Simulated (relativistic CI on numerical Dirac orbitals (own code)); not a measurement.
**Slater and spin-orbit integrals, Fl LXXVIII**

Method of calculation: Dirac-Coulomb-Breit CI, orbitals from a KLI potential per configuration, QED by a radiative potential, unscaled Slater integrals (own radial code, finite nucleus).

Slater integrals F^k, G^k are unscaled and averaged over j, outside the closed core [Ar] 3d10; ζ comes from projecting the Hamiltonian with its Breit term on Σ l·s of the shell.

- 4s²4p⁶4d: ζ(4d) = 576180 cm⁻¹; <r>(4d) = 0.2254, <r^2>(4d) = 0.05836 (bohr units).
- 4s²4p⁶4f: ζ(4f) = 131910 cm⁻¹; <r>(4f) = 0.2048, <r^2>(4f) = 0.04711 (bohr units).
- 4s²4p⁵4d²: ζ(4p) = 5.5413e+06, F^2(4d,4d) = 437480, F^4(4d,4d) = 297960, F^2(4p,4d) = 435570, G^1(4p,4d) = 527890, G^3(4p,4d) = 338500, ζ(4d) = 575430 cm⁻¹; <r>(4p) = 0.2227, <r^2>(4p) = 0.0568, <r>(4d) = 0.2254, <r^2>(4d) = 0.05836 (bohr units).

Task: Give the Racah parameters of the d shell in 4s²4p⁵4d².

Result: B = F²/49 − 5F⁴/441 = 5550 cm⁻¹ and C = 35F⁴/441 = 23647 cm⁻¹.

Averages of the first 10 configurations, taken without configuration mixing, which lowers the lowest level and can move excited configurations by several eV; other configurations of the list can lie among them:

| Configuration | Parity | States | Average energy above the lowest level (eV) |
| --- | --- | --- | --- |
| 4s²4p⁶4d | even | 10 | 109.5 |
| 4s²4p⁶4f | odd | 14 | 581.3 |
| 4s²4p⁵4d² | odd | 270 | 882.5 |
| 4s²4p⁵4d4f | even | 840 | 1349.9 |
| 4s4p⁶4d² | even | 90 | 1815.8 |
| 4s4p⁶4d4f | odd | 280 | 2283.2 |
| 4s²4p⁶5s | even | 2 | 1667.7 |
| 4s²4p⁶5p | odd | 6 | 2091.6 |
| 4p⁶4d³ | even | 120 | 3531.5 |
| 4p⁵4d⁴ | odd | 1260 | 4299.8 |

The run behind this needed 1.7 s of wall time on one thread of Intel Xeon Platinum 8375C (Ice Lake). The host was shared with other jobs.
